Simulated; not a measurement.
```yaml
crystal:
  periodic: [false, false, false]
  atoms:
    - {symbol: C, position_ang: [-2.500488, 1.216480, 1.226964]}
    - {symbol: Zn, position_ang: [-0.917870, 0.446520, 0.452229]}
    - {symbol: N, position_ang: [0.601488, -0.292464, -0.294171]}
    - {symbol: Si, position_ang: [0.854932, -0.081515, -1.980158]}
    - {symbol: Si, position_ang: [1.673013, -1.147891, 0.740913]}
    - {symbol: H, position_ang: [-3.111940, 1.686621, 0.454100]}
    - {symbol: H, position_ang: [-2.236943, 1.975572, 1.965963]}
    - {symbol: H, position_ang: [-3.099921, 0.448528, 1.719642]}
    - {symbol: H, position_ang: [0.918711, -1.377998, -2.714050]}
    - {symbol: H, position_ang: [2.114790, 0.657451, -2.280806]}
    - {symbol: H, position_ang: [-0.284539, 0.706709, -2.536563]}
    - {symbol: H, position_ang: [1.107803, -1.137071, 2.122846]}
    - {symbol: H, position_ang: [3.029757, -0.531489, 0.795668]}
    - {symbol: H, position_ang: [1.851217, -2.569454, 0.327413]}
basis:
  gaussian: {orbitals: def2-mTZVP}
hamiltonian: {xc: {name: B2PLYP}}
```

```sh
$ dft run in.yaml --threads 2 --pin off --events-out ev --progress --plain --max-ram 22528MiB --backend cpu
```

Shortened log:

```
Functional definition: B2PLYP
1384 factors; integrals over basis functions are off by at most 1.2e-3 eV
mean field evaluation 1: about -66814.8992 eV, gradient 6.9e1 eV
mean field evaluation 2: about -66815.0109 eV, gradient 6.9e1 eV
mean field evaluation 4: about -66823.7666 eV, gradient 1.3e1 eV
mean field evaluation 8: about -66823.9945 eV, gradient 1.1e0 eV
mean field evaluation 16: about -66823.9958 eV, gradient 8.4e-5 eV
mean field -66823.99583590 eV, -2455.7365520380 hartree, gradient 2.6e-6 eV, S^2 0.000000; 0 other end points of the search recorded, 0 dependent functions left out
17 core orbitals not correlated, not the lowest: weight in the atoms' cores, before any rotation towards them, 1.000 or more for the frozen orbitals, at most 0.000 for the correlated occupied ones
reference -66823.99605070 eV, -2455.7365599317 hartree; 23, 23 occupied and 102, 102 virtual orbitals, 1384 factors
second order -32.54237113 eV of doubles, -0.00000000 eV of singles
Total energy: -66832.78249090 eV, -2456.0594556536 hartree
```

Run time 6 s (2 threads of an AMD EPYC 7R13 on a shared host); peak host memory 0.79 GiB.
